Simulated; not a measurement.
Values are calculated unless marked as measured or tabulated.
Md3+, 98 electrons, occupied as [Xe] 4f14 5d10 5f12 6s1 6p6 7p1 (not the ground configuration).

Level of theory: non-relativistic Kohn-Sham, TASK exchange with Perdew-Wang LDA correlation, spin-polarised, spherical densities, point nucleus; open shells are filled with parallel spins first (spin-orbit coupling, left out, can overturn this in heavy ions); meta-GGA in the generalised Kohn-Sham scheme; relativity is left out, which matters for an element this heavy (a radial shooting solver on a logarithmic mesh with Libxc functionals).

Energy parts (eV):
part                       energy
total                  -871568.93
kinetic                 871352.42
electron-nucleus      -2065203.64
Hartree                 336007.16
exchange-correlation    -13724.86

Orbitals (lengths in bohr, moments of r in powers of bohr; <r^-3> diverges for s and p1/2):
| orbital | occ. | eigenvalue (eV) | <r^-3> |
|---|---|---|---|
| 1s up | 1 | -122089.3 | - |
| 1s down | 1 | -122089.2 | - |
| 2s up | 1 | -21652.23 | - |
| 2s down | 1 | -21652.13 | - |
| 2p up | 3 | -21012.47 | 37640 |
| 2p down | 3 | -21012.39 | 37640 |
| 3s up | 1 | -5663.420 | - |
| 3s down | 1 | -5662.765 | - |
| 3p up | 3 | -5344.248 | 8714 |
| 3p down | 3 | -5343.631 | 8714 |
| 3d up | 5 | -4746.195 | 1599 |
| 3d down | 5 | -4745.712 | 1599 |
| 4s up | 1 | -1527.865 | - |
| 4s down | 1 | -1527.547 | - |
| 4p up | 3 | -1375.049 | 2368 |
| 4p down | 3 | -1374.705 | 2368 |
| 4d up | 5 | -1088.331 | 404.3 |
| 4d down | 5 | -1087.920 | 404.3 |
| 4f up | 7 | -687.1382 | 109.3 |
| 4f down | 7 | -686.5367 | 109.3 |
| 5s up | 1 | -365.3574 | - |
| 5s down | 1 | -363.4541 | - |
| 5p up | 3 | -302.1498 | 607.0 |
| 5p down | 3 | -300.1579 | 608.6 |
| 5d up | 5 | -189.2716 | 88.97 |
| 5d down | 5 | -187.0625 | 89.36 |
| 6s up | 1 | -77.5035 | - |
| 6p up | 3 | -58.2367 | 104.9 |
| 6p down | 3 | -56.4611 | 99.72 |
| 5f up | 7 | -53.8143 | 14.76 |
| 5f down | 5 | -51.2240 | 14.84 |
| 7p up | 1 | -18.9174 | 12.67 |

The highest occupied level is 7p up at -18.917 eV. Summed over all electrons, <r^2> = 62.31 bohr^2, which gives a Langevin (diamagnetic) susceptibility term of -49.3 x 10^-6 cm^3/mol.

Empty levels of this run are not shown, since the potential may be unsettled where no density lies.

The calculation behind this needed 0.27 s (wall time) on one thread (processor not recorded).
